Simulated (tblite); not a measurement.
Calculated harmonic vibrations of the isolated species, GFN2-xTB (tblite), most abundant isotopes, no scaling. This tight-binding method is rough: wavenumbers can miss measured ones by several per cent, in bad cases by 10 to 20. Modes of hydrogen on silicon can be 10 to 20 % off. One conformer each. Open shells enter through the occupations alone, without spin polarisation, and single modes of such species can be off by tens of per cent. Thermal functions are those of the rigid rotor and harmonic oscillator, without mixing of conformers.

Question: Order these by their heat capacity Cp at 200 K, highest first (J/(mol K)).
A. `CC[C@]1(C(F)F)CO[SiH2]O1`
B. `CC[Si]1(OC(C)=O)CSC1`
C. `C[S@@](=O)[C@H]1C[C@H](C=O)C[SiH2]1`
D. `[CH2]c1ccc(C#C)cc1` [radical]
E. `CO[C@@H](F)[C@H](CF)OC`
F. `Clc1cc(c(pc1)C)C`

Answer: B (153.2), C (145.8), A (130.7), E (126.8), F (116.0), D (99.3).

```tsv
SMILES	atoms	mass (u)	symmetry number	modes under 300 cm⁻¹	ZPE (kJ/mol)	S translation (J/(mol K))	S rotation	S vibration	S spin	S	Cp
CC[Si]1(OC(C)=O)CSC1	22	176.03	1	12	448.6	165.0	123.8	148.3	0.0	437.1	153.2
C[S@@](=O)[C@H]1C[C@H](C=O)C[SiH2]1	22	176.03	1	9	437.0	165.0	123.1	109.6	0.0	397.7	145.8
CC[C@]1(C(F)F)CO[SiH2]O1	20	168.04	1	8	388.4	164.5	120.4	89.0	0.0	373.9	130.7
CO[C@@H](F)[C@H](CF)OC	19	140.06	1	9	390.3	162.2	118.4	95.6	0.0	376.1	126.8
Cc1cc(Cl)cpc1C	17	158.01	1	6	334.2	163.7	121.2	61.0	0.0	345.9	116.0
C#Cc1ccc([CH2])cc1	16	115.05	2	3	315.6	159.7	108.7	43.8	5.8	318.0	99.3
```

Entropies and Cp are for 200 K and 1 bar.

Run times: 6 timed runs behind this (GFN2-xTB harmonic vibrations; inputs of 16 to 22 atoms) took 0.93 to 2.7 s of wall time each (median 1.8 s), on one thread of various AMD EPYC, Arm Neoverse and Intel Xeon processors. The hosts were shared, so the times are rough.
